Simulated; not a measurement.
Results of a calculation; reference values are marked as such.
Q: Species: At IV. Configuration: [Hg] 6p2. Level of theory: scalar-relativistic Kohn-Sham, PBE, spin-polarised, spherical densities, point nucleus; open shells are filled with parallel spins first (spin-orbit coupling, left out, can overturn this in heavy ions) (a radial shooting solver on a logarithmic mesh with Libxc functionals). Some entries of the table are withheld. Estimate them.

orbital,occ.,eigenvalue (hartree),<r> (bohr)
1s up,1,-3527.035,0.01528
1s down,1,-3527.034,0.01528
2s up,1,-640.3208,0.06427
2s down,1,-640.3201,0.06427
2p up,3,-544.5510,0.05883
2p down,3,-544.5497,0.05883
3s up,1,-157.0758,0.1659
3s down,1,-157.0747,0.1659
3p up,3,-129.9160,0.1685
3p down,3,-129.9147,0.1685
3d up,5,-103.5380,0.1528
3d down,5,-103.5369,0.1528
4s up,1,-37.85030,0.3632
4s down,1,-37.84850,0.3632
4p up,3,-28.95900,0.3884
4p down,3,-28.95707,0.3884
4d up,5,-19.07584,0.4064
4d down,5,-19.07367,0.4063
4f up,7,-8.26411,0.4177
4f down,7,-8.26168,0.4176
5s up,1,-7.96702,0.7883
5s down,1,-7.96171,0.7882
5p up,3,-5.40405,(1)
5p down,3,-5.39853,(2)
5d up,5,-2.56224,1.117
5d down,5,-2.54917,1.110
6s up,1,-1.76315,1.852
6s down,1,-1.70486,1.840
6p up,2,(3),2.251
6p down,0,(4),2.258

A: 
(1) 5p up <r> (bohr): 0.8946
(2) 5p down <r> (bohr): 0.8939
(3) 6p up eigenvalue (hartree): -1.21600
(4) 6p down eigenvalue (hartree): -1.14986

Cost: the calculation behind this took 0.34 s of wall time on one thread (processor not recorded).
